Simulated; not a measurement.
All-electron atom: the actinium ion Ac+ in [Rn] 7s1 6d1 (not the ground configuration).

All-electron calculation, scalar-relativistic Kohn-Sham, SOGGA, spin-polarised, spherical densities, finite nucleus; open shells are filled with parallel spins first (spin-orbit coupling, left out, can overturn this in heavy ions); Fermi nuclear charge, rms radius 5.6697 fm. Program: a radial shooting solver on a logarithmic mesh with Libxc functionals.

Energy parts (eV):
| part | energy |
|---|---|
| total | -698901.32 |
| kinetic | 810340.78 |
| electron-nucleus | -1758987.14 |
| Hartree | 261648.03 |
| exchange-correlation | -11903.00 |

Orbitals (lengths in bohr, moments of r in powers of bohr; r(max) is where P^2 peaks; r(90%) holds 90 % of the orbital's charge):
orbital  occ.  eigenvalue (eV)      <r>    r(max)  r(90%)       <r^4>
1s up       1        -106960.0  0.01434  0.008621  0.0265   2.336e-07
1s down     1        -106960.0  0.01434  0.008621  0.0265   2.336e-07
2s up       1        -19753.12  0.06023   0.05082  0.0939  0.00003250
2s down     1        -19753.10  0.06023   0.05082  0.0939  0.00003250
2p up       3        -16601.71  0.05563   0.04303  0.0909  0.00002865
2p down     3        -16601.70  0.05563   0.04303  0.0909  0.00002865
3s up       1        -4930.163   0.1553    0.1436   0.228    0.001151
3s down     1        -4930.154   0.1553    0.1436   0.228    0.001151
3p up       3        -4047.093   0.1588    0.1455   0.238    0.001340
3p down     3        -4047.084   0.1588    0.1455   0.238    0.001340
3d up       5        -3238.583   0.1442    0.1188   0.223    0.001032
3d down     5        -3238.571   0.1442    0.1188   0.223    0.001032
4s up       1        -1228.849   0.3379    0.3205   0.483     0.02376
4s down     1        -1228.833   0.3379    0.3205   0.483     0.02376
4p up       3        -939.8277   0.3626    0.3409   0.524     0.03256
4p down     3        -939.8112   0.3626    0.3409   0.524     0.03256
4d up       5        -634.7678   0.3774    0.3446   0.559     0.04161
4d down     5        -634.7486   0.3774    0.3446   0.559     0.04160
4f up       7        -306.4834   0.3788    0.3019   0.590     0.05187
4f down     7        -306.4629   0.3788    0.3019   0.590     0.05186
5s up       1        -268.1045   0.7143    0.6740    1.01      0.4576
5s down     1        -268.0539   0.7143    0.6740    1.01      0.4575
5p up       3        -180.7843   0.8047    0.7486    1.15      0.7586
5p down     3        -180.7318   0.8046    0.7486    1.15      0.7584
5d up       5         -85.8132   0.9609    0.8570    1.40       1.690
5d down     5         -85.7520   0.9606    0.8570    1.40       1.685
6s up       1         -46.3383    1.603     1.463    2.28       11.87
6s down     1         -46.0995    1.596     1.461    2.27       11.58
6p up       3         -26.0090    1.978     1.753    2.86       29.03
6p down     3         -25.5048    1.955     1.744    2.81       27.42
6d up       1          -7.8349    3.182     2.598    4.80       226.8
6d down     0          -6.6563    3.099     2.517    4.68       206.8
7s up       1          -9.0855    3.951     3.566    5.64       438.7
7s down     0          -7.6666    3.931     3.552    5.62       436.3
7p up       0          -5.3644    5.167     4.588    7.44        1308

The highest occupied level is 6d up at -7.835 eV. The electron density at the nucleus is 5.302e+06 e/bohr^3 (large components only). Summed over all electrons, <r^2> = 82.55 bohr^2, which gives a Langevin (diamagnetic) susceptibility term of -65.4 x 10^-6 cm^3/mol. The density falls to 0.001 e/bohr^3 at r = 4.91 bohr.

Time and hardware: the run behind this took 0.34 s (wall time) on one thread (processor not recorded).
